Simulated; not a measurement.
Initial-state core-level shifts of the lawrencium ion Lr+ when its valence configuration changes from [Rn] 5f14 7s2. Method: Dirac Kohn-Sham, PBE, spin-unpolarised, spherical densities, finite nucleus; open shells fill j = l - 1/2 first; Fermi nuclear charge, rms radius 5.95 fm (estimated from 0.836 A^(1/3) + 0.57 fm); computed with a radial shooting solver on a logarithmic mesh with Libxc functionals. Shifts are changes of the shell-averaged eigenvalues in eV (positive: less bound); the change of the density at the nucleus, which sets a Mossbauer isomer shift, is in e/bohr^3, on a base of 1.574e+07.

valence,4s,5p,5d,6p,density at nucleus
5f14 6d0.5 7s1.5,+0.725,+0.736,+0.749,+0.709,-270
5f14 7p2,-2.362,-2.366,-2.371,-2.306,-860
5f13 6d1 7s2,-6.507,-6.260,-5.990,-3.148,+367
5f13 7s2 7p1,-9.429,-9.195,-8.948,-5.899,+552
5f14 6d1.5 7s0.5,+2.011,+2.044,+2.080,+1.981,-768
5f14 7s1 7p1,-1.205,-1.207,-1.209,-1.179,-417
5f14 6d1 7s1,+1.396,+1.418,+1.443,+1.370,-526
5f13.5 6d1.5 7s1,-1.731,-1.600,-1.450,-0.162,-374
5f12.5 6d0.5 7s2 7p1,-12.811,-12.410,-12.005,-7.414,+750

Cost: 10 timed runs behind this took 0.26 to 0.3 s of wall time each (median 0.29 s), on one thread (processor not recorded).
